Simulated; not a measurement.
`C[S][K]` + `CC(C)(C)F` → `[F][K]` + `CSC(C)(C)C`  (formal exchange of groups at a K–S bond)

Calculated with an electronic-structure code (gas phase, PBE0-D4/def2-TZVP geometries, no zero-point term in ΔE). CBS: MP2 limit from def2 TZ/QZ plus the TZ coupled-cluster correction, frozen cores. Functionals use def2-TZVPP. HSE06 is defined as in plane-wave codes. For K outer-core shells are correlated without core-valence functions, which leaves a few kJ/mol of doubt a bond. Scalar relativity is left out up to krypton.

Question: Is it downhill or uphill in electronic energy at CCSD(T)/CBS, and by how much? (An estimate is asked.)

Answer: The calculation gave: Downhill: ΔE = -13.5 kcal/mol.

Question: What do these levels give: PBE0-D4, HSE06-D4, r2SCAN, BHLYP, MP2/def2-SVP, CCSD(T)/def2-TZVPP? (Estimate.)

Answer: the program gave: PBE0-D4 -11.2, HSE06-D4 -10.9, r2SCAN -10.1, BHLYP -6.4, MP2/def2-SVP -11.3, CCSD(T)/def2-TZVPP -10.5 kcal/mol.

Largest T1 diagnostic among the species: 0.012.

The D4 term adds −4.0 kcal/mol with B3LYP and −2.3 kcal/mol with PBE0; it sums over pairs of atoms, weighted by their polarisabilities, and B3LYP, whose exchange is more repulsive, gets the larger term. At CCSD(T), def2-SVP lies +5.2 kcal/mol from the extrapolated value and def2-TZVPP +2.9 kcal/mol.

B3LYP here is the variant with VWN-RPA as its local correlation; programs differ in this.

Wall times of runs on species here (2 to 18 atoms): PBE0-D4/def2-TZVPP single point (4 runs), 0.4 to 4 s each on 2 to 4 threads, plus one NVIDIA H100 GPU for one of the runs; PBE0-D4/def2-TZVP vibrational analysis (3 runs), 3.5 s to 2.7 min each on 2 to 4 threads. They ran on AMD EPYC 7B13 or AMD EPYC 7R13 (where recorded). Some hosts and some GPUs were shared with other jobs. The program was a development build.
